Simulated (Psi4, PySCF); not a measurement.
Input for Psi4:
```
memory 2 GB

molecule {
-1 1
C    -0.00000000   -0.00000000   -0.64624071
N     0.00000000    0.00000000    0.55392061
}

set {
  basis def2-tzvp
  scf_type pk
  puream true
  d_convergence 1e-8
  dft_radial_points 99
  dft_spherical_points 590
}

energy('cam-b3lyp')
print_variables()
```

**Question.** Convert this to an input for PySCF.

**Answer.** One answer among several that fit: 
```python
from pyscf import gto, scf, dft

mol = gto.Mole()
mol.atom = '''
    C    -0.000000   -0.000000   -0.646241
    N     0.000000    0.000000    0.553921
'''
mol.basis = 'def2-tzvp'
mol.charge = -1
mol.spin = 0
mol.verbose = 4
mol.build()

mf = dft.RKS(mol)
mf.xc = 'camb3lyp'
mf.grids.atom_grid = (99, 590)
mf.grids.prune = None
mf.kernel()
```

Both were run: Psi4 gave -92.846274 Eh and PySCF -92.846273 Eh, 0.000 mEh apart.
